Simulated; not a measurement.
HLiO, singlet, at a GFN2-xTB geometry (such geometries of metal compounds can be far from the true shape).

The program was given this input:
Input:
```yaml
crystal:
  periodic: [false, false, false]
  atoms:
    - {symbol: Li, position_ang: [-0.00000000, -0.00000000, -1.22243847]}
    - {symbol: O, position_ang: [0.00000000, 0.00000000, 0.30206210]}
    - {symbol: H, position_ang: [0.00000000, 0.00000000, 1.25081859]}
basis:
  gaussian:
    orbitals: aug-cc-pVDZ
hamiltonian:
  xc: pbe
```

Question: Give the total energy at the level the program with PBE/aug-cc-pVDZ.

Answer: -83.2834 Eh

Question: Give the number of basis functions at the level PBE/aug-cc-pVDZ.

Answer: 55
